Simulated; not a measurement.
All-electron atom: Rn+ in [Hg] 6p5.

All-electron calculation, scalar-relativistic Kohn-Sham, LDA (Slater exchange, VWN5 correlation), spin-unpolarised, spherical densities, finite nucleus; Fermi nuclear charge, rms radius 5.6915 fm. Program: a radial shooting solver on a logarithmic mesh with Libxc functionals.

Energy parts (hartree):
total: -23534.7845
kinetic: 26959.5035
electron-nucleus: -59008.5443
Hartree: 8921.2964
exchange-correlation: -407.0400

Orbitals (lengths in bohr, moments of r in powers of bohr):
| orbital | occ. | eigenvalue (hartree) | <r> | <1/r> | <r^2> |
|---|---|---|---|---|---|
| 1s | 2 | -3619.304 | 0.01505 | 109.1 | 0.0003157 |
| 2s | 2 | -659.4765 | 0.06330 | 25.68 | 0.004758 |
| 2p | 6 | -559.7581 | 0.05801 | 22.17 | 0.004121 |
| 3s | 2 | -161.9948 | 0.1633 | 9.507 | 0.03052 |
| 3p | 6 | -133.7848 | 0.1660 | 8.502 | 0.03199 |
| 3d | 10 | -106.6395 | 0.1506 | 7.948 | 0.02653 |
| 4s | 2 | -38.85131 | 0.3570 | 4.122 | 0.1437 |
| 4p | 6 | -29.60804 | 0.3819 | 3.678 | 0.1657 |
| 4d | 10 | -19.42831 | 0.3990 | 3.317 | 0.1834 |
| 4f | 14 | -8.32490 | 0.4072 | 2.951 | 0.1963 |
| 5s | 2 | -7.75659 | 0.7684 | 1.795 | 0.6605 |
| 5p | 6 | -5.04586 | 0.8702 | 1.546 | 0.8517 |
| 5d | 10 | -2.05029 | 1.076 | 1.223 | 1.325 |
| 6s | 2 | -1.14154 | 1.832 | 0.7074 | 3.768 |
| 6p | 5 | -0.59381 | 2.344 | 0.5436 | 6.221 |

The highest occupied level is 6p at -16.158 eV. Summed over all electrons, <r^2> = 64.74 bohr^2, which gives a Langevin (diamagnetic) susceptibility term of -51.3 x 10^-6 cm^3/mol.

Run time: the calculation behind this took 1.8 s of wall time on one thread (processor not recorded).
